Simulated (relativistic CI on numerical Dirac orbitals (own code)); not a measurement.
# Energy levels of Rf XCVIII

Calculated at this level of theory: Dirac-Coulomb-Breit CI, orbitals from a KLI potential per configuration, a model potential for QED, unscaled Slater integrals (own radial code, finite nucleus).

Configurations in the expansion (outside the closed core 1s2): 2s²2p³, 2s2p⁴, 2p⁵, 2s²2p²3s, 2s²2p²3p, 2s²2p²3d, 2p⁴3s, 2p⁴3p, 2s2p³3s, 2p⁴3d, 2s2p³3p, 2s²2p²4s, 2s2p³3d, 2s²2p²4p, 2s²2p²4d, 2s²2p²4f, 2s²2p3s², 2s²2p3s3p, 2s²2p3s3d, 2s²2p²5s, 2s²2p3p², 2s²2p²5p, 2s²2p²5d, 2s²2p²5f, 2s²2p²5g, 2s²2p3p3d, 2s2p³4s, 2s2p²3s², 2s²2p3d², 2s2p³4p, 2s2p³4d, 2s2p²3s3p, 2s2p³4f, 2s2p²3s3d, 2s2p²3p², 2s2p²3p3d. Levels of other configurations are missing.

The lowest level is 2s²2p³ ²P°3/2, with 50 % of that term; Hund's rules for 2s²2p³ give ⁴S° with J = 3/2, of which the calculation keeps J, while another term leads.

```tsv
No.	Configuration	Term	J	E (eV)	%	Landé g	Lifetime (s)
1	2s²2p³	²P°	3/2	0.0	50	1.264	
2	2s²2p³	⁴S°	3/2	7404.7	56	1.401	3.04e-13
3	2s²2p³	²D°	5/2	7420.9	100	1.118	1.58e-12
4	2s²2p³	²P°	1/2	7520.3	100	0.551	5.70e-13
5	2s2p⁴	⁴P	5/2	8015.5	68	1.389	8.36e-15
6	2s2p⁴	²S	1/2	8195.1	66	1.899	2.54e-15
7	2s2p⁴	²P	3/2	8197.7	54	1.134	1.31e-15
8	2s²2p³	²P°	3/2	14967.7	50	1.256	1.07e-13
9	2s2p⁴	⁴P	3/2	15484.8	87	1.562	2.62e-15
10	2s2p⁴	²D	5/2	15525.2	68	1.240	2.65e-15
11	2s2p⁴	²D	3/2	15656.3	58	0.947	1.11e-15
12	2s2p⁴	²P	1/2	15656.8	66	1.297	1.10e-15
13	2p⁵	²P°	3/2	16332.0	99	1.260	8.86e-16
14	2s²2p²3s	⁴P	1/2	16824.3	45	1.957	6.86e-16
15	2s²2p²3p	²P°	1/2	17009.1	48	0.619	4.56e-14
16	2s²2p²3p	²P°	3/2	19208.8	36	1.302	1.38e-14
17	2s²2p²3d	²D	3/2	19337.5	44	0.767	9.23e-16
18	2s²2p²3d	²D	5/2	19817.4	38	1.171	1.64e-16
19	2s2p⁴	⁴P	1/2	23134.0	43	1.866	1.29e-15
20	2p⁵	²P°	1/2	23806.8	100	0.551	6.57e-16
21	2s²2p²3s	⁴P	3/2	24272.7	88	1.619	1.17e-15
22	2s²2p²3s	²D	5/2	24286.4	66	1.258	1.03e-15
23	2s²2p²3s	²P	1/2	24288.9	67	1.262	5.17e-16
24	2s²2p²3s	²D	3/2	24300.2	64	0.899	5.42e-16
25	2s²2p²3p	⁴P°	1/2	24450.2	50	1.705	6.25e-14
26	2s²2p²3p	⁴D°	3/2	24453.9	53	1.082	5.69e-14
27	2s²2p²3p	²F°	5/2	24461.3	51	0.992	5.07e-14
28	2s²2p²3p	²P°	3/2	24558.0	43	1.259	2.88e-14
29	2s2p³3s	⁴P°	5/2	24822.4	50	1.530	1.36e-15
30	2s2p³3s	²P°	3/2	24875.1	35	1.361	5.78e-16
31	2s2p³3s	²P°	1/2	24983.6	43	0.807	4.36e-16
32	2s2p³3s	²P°	3/2	25006.6	41	1.339	8.35e-16
33	2s2p³3p	²D	5/2	25018.6	27	1.265	3.89e-16
34	2s²2p²4s	⁴P	1/2	25021.8	44	1.971	7.60e-16
35	2s2p³3p	⁴P	3/2	25023.7	30	1.587	9.80e-16
36	2s²2p²4p	²P°	1/2	25099.1	47	0.642	2.00e-15
37	2s2p³3p	²D	3/2	25168.1	36	0.936	4.74e-16
38	2s2p³3p	²P	1/2	25169.1	36	1.257	3.62e-16
39	2s²2p²4p	²P°	3/2	26002.3	37	1.316	5.45e-15
40	2s²2p²4d	²D	3/2	26051.2	44	0.781	1.17e-15
41	2s²2p²4d	²D	5/2	26255.7	38	1.183	3.99e-16
42	2s²2p²4f	²F°	5/2	26276.6	43	0.840	7.38e-16
43	2s²2p²4f	²F°	7/2	26368.2	38	1.127	7.61e-16
44	2s²2p²3p	⁴D°	5/2	26640.8	50	1.383	1.33e-14
45	2s²2p²3p	²P°	1/2	26645.3	38	1.535	1.30e-14
```

Energies count from the lowest computed level; ° marks odd parity; lifetimes are radiative, by E1, M1, E2, M2 decay to levels of this space only.

The mean weight of the leading LS term, summed over parents, in these 45 levels is 54 %, and that of the leading jj configuration (from the same eigenvectors) 100 %, so jj coupling describes them better and the LS labels are nominal.

At this charge energies of transitions that change n are usually good to better than 1 %, and those within a shell (Δn = 0) to a few per cent.

LS names give the leading component of a level, which can be under half, so a name can repeat, a term be missing and a line seem to break the LS rules.

Cost: the run behind this took 2 s of wall time on one thread (processor not recorded).
